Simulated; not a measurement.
Task: Coulomb parameter of the 5f shell of the neptunium ion Np3+ in the model configuration [Rn] 5f2.5 7p1.5, as a second difference U = [E(n + 1) + E(n - 1) - 2 E(n)] / (1)^2 with all orbitals relaxed. "Bare": the charge of the atom changes with n. "Screened": the 7p shell takes up the change at fixed total charge, which measures U(5f,5f) + U(7p,7p) - 2 U(5f,7p). Calculated with a radial shooting solver on a logarithmic mesh with Libxc functionals: scalar-relativistic Kohn-Sham, r2SCAN, spin-unpolarised, spherical densities, finite nucleus; meta-GGA in the generalised Kohn-Sham scheme; Fermi nuclear charge, rms radius 5.7436 fm. Estimate both.

Result: U(bare) = 14.533 eV, U(screened by 7p) = 5.238 eV, against the Slater integral F0(5f,5f) = 19.698 eV with frozen orbitals.

Time and hardware: 5 timed runs behind this took 0.14 to 0.15 s of wall time each (median 0.15 s), on one thread (processor not recorded).
